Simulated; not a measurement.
All-electron atom: No3+ in [Rn] 5f13.

Calculated with a radial shooting solver on a logarithmic mesh with Libxc functionals: scalar-relativistic Kohn-Sham, BLYP, spin-unpolarised, spherical densities, finite nucleus; Fermi nuclear charge, rms radius 5.9 fm (estimated from 0.836 A^(1/3) + 0.57 fm).

Energy parts (eV):
total: -994339.04
kinetic: 1228805.27
electron-nucleus: -2569283.03
Hartree: 361701.02
exchange-correlation: -15562.30

Orbitals (lengths in bohr, moments of r in powers of bohr; r(90%) holds 90 % of the orbital's charge):
| orbital | occ. | eigenvalue (eV) | r(90%) |
|---|---|---|---|
| 1s | 2 | -149981.1 | 0.0218 |
| 2s | 2 | -29247.00 | 0.0765 |
| 2p | 6 | -23290.66 | 0.0770 |
| 3s | 2 | -7639.644 | 0.186 |
| 3p | 6 | -6023.821 | 0.199 |
| 3d | 10 | -4840.121 | 0.188 |
| 4s | 2 | -2077.992 | 0.386 |
| 4p | 6 | -1552.585 | 0.426 |
| 4d | 10 | -1101.498 | 0.450 |
| 4f | 14 | -651.1815 | 0.451 |
| 5s | 2 | -504.0037 | 0.768 |
| 5p | 6 | -334.2838 | 0.881 |
| 5d | 10 | -178.2047 | 1.04 |
| 6s | 2 | -93.8855 | 1.69 |
| 6p | 6 | -54.4831 | 2.18 |
| 5f | 13 | -36.4919 | 1.60 |

The highest occupied level is 5f at -36.492 eV. Summed over all electrons, <r^2> = 47.17 bohr^2, which gives a Langevin (diamagnetic) susceptibility term of -37.4 x 10^-6 cm^3/mol.

The run behind this needed 0.17 s (wall time) on one thread (processor not recorded).
